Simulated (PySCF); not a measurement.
C₄H₁₀In, charge +1, singlet, geometry from GFN2-xTB (such geometries of metal compounds can be far from the true shape) (all electrons, no relativity).

Here is a job for PySCF.
```python
from pyscf import gto, scf, dft

mol = gto.Mole()
mol.atom = '''
    In   -0.003253   -0.001182   -0.000751
    C    -0.263887   -0.732016    2.273175
    C     0.228287   -2.140315    2.446342
    H    -1.336307   -0.619041    2.439331
    H     0.315432    0.006277    2.829724
    H     1.293092   -2.232905    2.222331
    H    -0.335907   -2.849668    1.837183
    H     0.090579   -2.429502    3.492010
    C     0.255068    0.728812   -2.275210
    C    -0.202452    2.149700   -2.440380
    H    -0.348205    0.007101   -2.828067
    H     1.322624    0.588786   -2.451708
    H     0.385553    2.842714   -1.834948
    H    -1.262356    2.269060   -2.206016
    H    -0.067194    2.437997   -3.486614
'''
mol.basis = 'sto-3g'
mol.charge = 1
mol.spin = 0
mol.verbose = 4
mol.build()

mf = dft.RKS(mol)
mf.xc = 'wb97x'
mf.kernel()
```

### Question
What is the computed total energy (WB97X/STO-3G (PySCF))?

### Answer
-5841.3532 Eh

### Question
Give the number of basis functions at the level WB97X/STO-3G.

### Answer
57

### Question
Give the Mulliken (on the basis functions themselves) charges in atom order at the level WB97X/STO-3G.

### Answer
In1 0.92, C2 -0.20, C3 -0.23, H4 0.10, H5 0.10, H6 0.09, H7 0.09, H8 0.11, C9 -0.20, C10 -0.23, H11 0.10, H12 0.10, H13 0.09, H14 0.09, H15 0.11

### Question
What nuclear repulsion energy does WB97X/STO-3G give?

### Answer
404.5574 Eh
